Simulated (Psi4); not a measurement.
Here is a job for Psi4.
```
memory 2 GB

molecule mol {
2 1
  O     1.412777   -0.152744   -0.328451
  S     0.175328   -0.006149    0.328915
  F    -0.664628    1.263810   -0.187633
  F    -0.902868   -1.117107   -0.105148
}

set basis def2-svp
set reference rks

energy('b3lyp')
print_variables()
```

Question: What does this run give for the nuclear repulsion energy, number of basis functions, total energy?

Answer: 
```
Property                            Value
-------------------------  --------------
nuclear repulsion energy      191.0264 Eh
number of basis functions              60
total energy               -18271.3183 eV
```
